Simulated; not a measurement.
`C[Si](N)N` radical at its PBE0-D4/def2-TZVP geometry, where that method's forces vanish. The species carries charge 0 and has multiplicity 2.

```xyz
11

C    -0.7777    1.2797    0.5084
Si   -0.3547   -0.2748   -0.4632
N     1.2192   -0.0009   -1.1161
N    -0.2104   -1.7289    0.4353
H    -1.7458    1.1722    1.0013
H    -0.8301    2.1539   -0.1458
H    -0.0168    1.4609    1.2749
H     1.6495   -0.7191   -1.6776
H     1.4637    0.9157   -1.4565
H     0.6002   -1.9416    0.9958
H    -0.9972   -2.3172    0.6436
```

What forces (eV/Å) does ωB97M-V/def2-TZVPP give on these atoms? (An estimate is asked.)

The calculation gave: 
```
C1  -0.009  0.078  0.061
Si2 -0.130  0.044 -0.093
N3   0.076  0.022 -0.026
N4   0.003 -0.078  0.084
H5   0.070  0.012 -0.033
H6   0.005 -0.064  0.047
H7  -0.047 -0.017 -0.052
H8   0.002  0.032  0.015
H9   0.014 -0.023  0.000
H10 -0.016 -0.008 -0.013
H11  0.032  0.003  0.011
```

Wall-clock times of runs on this molecule (11 atoms): PBE0-D4/def2-TZVPP single point, 4.1 s; PBE0-D4/def2-TZVP vibrational analysis, 1.9 min. They ran on 4 threads of Arm Neoverse V2. The hosts were shared, so the times are rough. The program was a development build.
